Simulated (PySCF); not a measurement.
**Relaxation of singlet LrSF**

All numbers come from PBE0 in PySCF with Lr Stuttgart RSC 1997 with ECP60, S def2-SVP, F def2-SVP; scalar-relativistic core potentials, no spin–orbit coupling; density-fitted integrals. A (50,194) grid was used.

A start displaced from a saddle point along its imaginary mode, of Cs symmetry, held to at least that symmetry:

```xyz
3
charge 0 multiplicity 1, angstrom
Lr    0.0011    0.0339    0.1167
S    -0.0042   -0.1292   -2.2505
F    -0.0080   -0.2499    2.1772
```

(1) What does it relax to?

(2) How much energy is released, and in how many steps?

## Answers

(1) It ends at Cs with Lr–F 1.985 Å, Lr–S 2.304 Å; F–Lr–S 110.5° (after a last refinement on a finer grid). The frequency run here used a shortcut that can spoil soft modes, so no verdict on minimum or saddle point is given. Other isomers or separated fragments may lie lower.

(2) 68.0 kJ/mol in 9 steps.

Spin–orbit coupling, left out here, can matter for elements this heavy.

The relaxation took about 2.1 core-minutes on a shared host.
